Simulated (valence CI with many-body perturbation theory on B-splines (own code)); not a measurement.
Hs69+: what the settings do

Calculated by configuration interaction combined with many-body perturbation theory (CI+MBPT): three valence electrons over a frozen Dirac-Fock core [Kr], radial functions for each j: 6 s, 6 p, 5 d, 5 f, 1 g, with the one-electron correlation potential Σ1, the two-electron term Σ2, the three-electron term Σ3, Breit, model QED; selected CI, second order for the rest, scaled by the run's own slope (own B-spline code, finite nucleus).

The last digits are not significant, and no measured levels were compared; by estimate large intervals hold to a few tenths of a per cent, small ones and those within an open d or f shell to about a per cent. The list stops below the first excitations out of the core. Only levels of the ground parity were solved; by the run's estimate the other parity begins above the list, which can be wrong where configurations are misplaced.

The reference run has the lowest level (4d3/2^3) J=3/2 and an ionisation energy of 5117.87 eV. Its largest variational space holds 2175 state functions.

Levels are named by their leading jj configuration (3d3/2^4 stands for four electrons in 3d with j = 3/2), which in mixed levels can hold well under half, so a name can repeat and another be missing. Letters in brackets count levels of one name in rising energy.

Changed runs:
A. Davidson tolerance 2e-05 → 0.001
B. size limit of the variational space 10000 → 1500; second order for the rest on → off
C. highest l with Σ1, explicit Σ2 and valence Breit (higher l get mean screening factors) 3 → 2
D. start configuration 4d3 → 4s3 (bad on purpose)

Excitation energies of the reference run in cm⁻¹, and shifts in cm⁻¹:

```
                    Level  Reference  A         B      C
(4d3/2^2 4d5/2) J=5/2 [a]    1029100  0      +4.1   -173
    (4d3/2^2 4d5/2) J=3/2    1057420  0      +1.7   -108
    (4d3/2^2 4d5/2) J=9/2    1083970  0      -0.7   -9.0
    (4d3/2^2 4d5/2) J=7/2    1088210  0      +4.7    +11
    (4d3/2^2 4d5/2) J=1/2    1088250  0      -1.2    -18
(4d3/2^2 4d5/2) J=5/2 [b]    1220650  0      +8.3   +610
   Ionisation energy (eV)    5117.87  0  -0.00019  -0.07
```

No effect on these energies: A.

Run D: It gave no result: a shell was given more electrons than it holds. The program said: "a valence shell holds more than 4l+2 electrons".

Timing: 4 of the runs behind this took 22 to 31 s of wall time each, on one thread of Arm Neoverse V1. The hosts were shared with other jobs.
